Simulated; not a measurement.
The manganese ion Mn10+, configuration [He] 2s2 2p(1/2: 2, 3/2: 3) 3s2 3p(1/2: 2, 3/2: 2) (not the ground configuration).

Calculated with a radial shooting solver on a logarithmic mesh with Libxc functionals: Dirac Kohn-Sham, BLYP, spin-unpolarised, spherical densities, finite nucleus; Fermi nuclear charge, rms radius 3.7057 fm.

Energy parts (eV):
total: -29832.290
kinetic: 30252.818
electron-nucleus: -67128.969
Hartree: 8209.457
exchange-correlation: -1165.596

Orbitals (lengths in bohr, moments of r in powers of bohr; r(90%) holds 90 % of the orbital's charge):
orbital  occ.  eigenvalue (eV)  r(90%)     <r^2>      <r>  <1/r>
1s1/2       2        -6758.512   0.109  0.004981  0.06086  24.94
2s1/2       2        -1036.493   0.424   0.08870   0.2743  5.426
2p1/2       2        -936.6450   0.391   0.07016   0.2392  5.370
2p3/2       3        -925.6907   0.395   0.07168   0.2420  5.282
3s1/2       2        -308.2598    1.08    0.6220   0.7390  1.946
3p1/2       2        -276.8157    1.10    0.6246   0.7356  1.877
3p3/2       2        -274.8299    1.10    0.6331   0.7407  1.858

The highest occupied level is 3p3/2 at -274.83 eV. The electron density at the nucleus is 1.328e+04 e/bohr^3.

The run behind this needed 0.04 s (wall time) on one thread (processor not recorded).
